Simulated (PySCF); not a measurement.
Cl₃Ga, triplet, at a GFN2-xTB geometry (such geometries of metal compounds can be far from the true shape) (a higher spin typed on purpose: for a closed-shell molecule this is an excited state).

Here is a job for PySCF.
```python
from pyscf import gto, scf, dft

mol = gto.M(
    atom='''
Ga   -0.457680    0.063993    0.535484
Cl   -1.714038   -1.306597   -0.588626
Cl    0.691513    1.640169   -0.816953
Cl    1.857117   -0.450264    0.429109
''',
    basis='pcseg-1',
    charge=0,
    spin=2,
    verbose=4,
)

mf = dft.UKS(mol)
mf.xc = 'm062x'
mf.kernel()
mf.analyze()
```

**Question.** What does this run give for the <S^2>, total energy, number of basis functions, nuclear repulsion energy?

**Answer.** 
```yaml
"<S^2>": 2.008
total_energy: -3305.1829 Eh
number_of_basis_functions: 81
nuclear_repulsion_energy: 500.2736 Eh
```

These values belong to the state on which the SCF converged, which isn't shown to be the lowest.
